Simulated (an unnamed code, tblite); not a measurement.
Spin states of trans-Co(H2O)2(acac)2 (C₁₀H₁₈CoO₆), formally d⁷, each relaxed with r2SCAN-D4/def2-SVP in the unnamed code. Electronic energies in the gas phase.

The 6-31G sets use Cartesian d functions. The xTB rows come from tblite. LC-ωPBE has ω = 0.4 bohr⁻¹. B3LYP takes the VWN-RPA correlation. Correlated methods freeze 21 core orbitals; core or outer-core shells of Co are correlated, in sets that lack core-valence functions. The rows differ in basis, and correlated rows in double-zeta sets carry the largest basis error. Single mean-field runs in def2-TZVP are fitted with def2-universal-jkfit. The name describes the quartet; other states may take another shape.

Doublet geometry:

```xyz
35

Co    0.000    0.000    0.000
O    -0.957   -1.087    1.756
H    -1.832   -0.731    1.537
H    -0.593   -0.439    2.379
O     0.958    1.087   -1.756
H     0.596    0.438   -2.379
H     1.833    0.732   -1.536
O     0.507    1.324    1.258
C    -0.141    2.388    1.527
C     0.542    3.327    2.487
C    -1.406    2.717    1.002
C    -2.116    1.888    0.112
C    -3.473    2.309   -0.389
O    -1.705    0.762   -0.323
H    -0.066    4.210    2.723
H     0.788    2.791    3.417
H     1.501    3.652    2.051
H    -1.863    3.661    1.306
H    -3.812    3.257    0.047
H    -4.210    1.519   -0.169
H    -3.437    2.406   -1.486
O    -0.507   -1.324   -1.259
C     0.141   -2.389   -1.526
C    -0.544   -3.329   -2.485
C     1.406   -2.717   -1.002
C     2.116   -1.887   -0.113
C     3.474   -2.307    0.386
O     1.705   -0.762    0.322
H     0.065   -4.211   -2.722
H    -1.501   -3.655   -2.047
H    -0.792   -2.793   -3.414
H     1.862   -3.661   -1.305
H     3.810   -3.260   -0.044
H     3.442   -2.396    1.484
H     4.211   -1.521    0.158
```

Quartet geometry (C2h within 0.1 Å):

```xyz
35

Co    0.0006    0.0003    0.0002
O    -1.8973   -1.1162   -0.1644
H    -2.2871   -0.4669   -0.7723
H    -2.2066   -0.8202    0.7074
O     1.8981    1.1165    0.1646
H     2.2078    0.8204   -0.7070
H     2.2877    0.4672    0.7728
O    -0.7952    0.7815    1.6690
C    -1.1227    2.0017    1.8210
C    -1.3148    2.4569    3.2464
C    -1.3283    2.9176    0.7673
C    -1.2480    2.5812   -0.6009
C    -1.5641    3.6275   -1.6408
O    -0.9370    1.4316   -1.0490
H    -1.6523    3.4990    3.3253
H    -2.0409    1.7953    3.7456
H    -0.3623    2.3408    3.7895
H    -1.6149    3.9387    1.0264
H    -1.8902    4.5826   -1.2073
H    -2.3438    3.2442   -2.3189
H    -0.6675    3.7969   -2.2602
O     0.7938   -0.7823   -1.6695
C     1.1186   -2.0033   -1.8213
C     1.3048   -2.4606   -3.2469
C     1.3270   -2.9181   -0.7671
C     1.2511   -2.5801    0.6008
C     1.5734   -3.6240    1.6412
O     0.9409   -1.4300    1.0484
H     1.6433   -3.5025   -3.3255
H     0.3494   -2.3469   -3.7855
H     2.0275   -1.7988   -3.7509
H     1.6125   -3.9397   -1.0260
H     1.8894   -4.5824    1.2079
H     0.6839   -3.7854    2.2721
H     2.3634   -3.2424    2.3078
```

Run but left out: HF/6-31G, HF/def2-SVP, MP2/def2-SVP (doublet: ⟨S²⟩ 1.22 to 1.24, where a pure state has 0.75).

Only these spin states were relaxed.

Problem. Estimate which spin state lies lowest at each of these levels, and by how much: GFN1-xTB; GFN2-xTB; PBE-D4/def2-TZVP; revPBE-D4/def2-TZVP; r2SCAN-D4/def2-TZVP; B3LYP-D4/6-31G; PBE0-D4/def2-TZVP; CAM-B3LYP-D4/def2-TZVP; LC-ωPBE/def2-TZVP; RPA@PBE/def2-SVP.

Solution. 
```
                 level  quartet − doublet (kJ/mol)  lowest of these
              GFN1-xTB                       160.1          doublet
              GFN2-xTB                       149.3          doublet
      PBE-D4/def2-TZVP                        28.6          doublet
   revPBE-D4/def2-TZVP                        21.9          doublet
   r2SCAN-D4/def2-TZVP                        -3.9          quartet
        B3LYP-D4/6-31G                       -44.9          quartet
     PBE0-D4/def2-TZVP                       -40.2          quartet
CAM-B3LYP-D4/def2-TZVP                       -28.5          quartet
     LC-ωPBE/def2-TZVP                       -24.1          quartet
      RPA@PBE/def2-SVP                       -44.3          quartet
```

Change of the quartet − doublet gap on mixing in exact exchange, in kJ/mol: PBE to PBE0 (25 % exact exchange) -68.8. The xTB methods have no term that favours high spin, so they put low spin too low.

| state | donor atoms | mean metal–ligand distance (Å) | range (Å) | Mulliken spin on the metal (PBE0) |
| --- | --- | --- | --- | --- |
| doublet | 6 | 2.022 | 1.89–2.28 | 0.99 |
| quartet | 6 | 2.074 | 2.01–2.21 | 2.75 |

⟨S²⟩ at PBE0-D4/def2-TZVP: doublet 0.80 (pure 0.75).

Timing (inputs of 35 atoms), wall time on AMD EPYC 7R13: revPBE-D4/def2-TZVP single point in the unnamed code (2 runs), 6.5 to 11 s each on one NVIDIA H100 GPU, with 2 threads; PBE0-D4/def2-TZVP single point in the unnamed code (2 runs), 9.5 to 12 s each on one NVIDIA H100 GPU, with 2 threads; r2SCAN-D4/def2-TZVP single point in the unnamed code (2 runs), 11 to 13 s each on one NVIDIA H100 GPU, with 2 threads; CAM-B3LYP-D4/def2-TZVP single point in the unnamed code (2 runs), 12 to 13 s each on one NVIDIA H100 GPU, with 2 threads; r2SCAN-D4/def2-SVP relaxation in the unnamed code (2 runs), 64 s to 3.3 min each on one NVIDIA H100 GPU, with 2 threads. Each time covers all that its run computed. The hosts and some GPUs were shared, and the unnamed code was a development build.
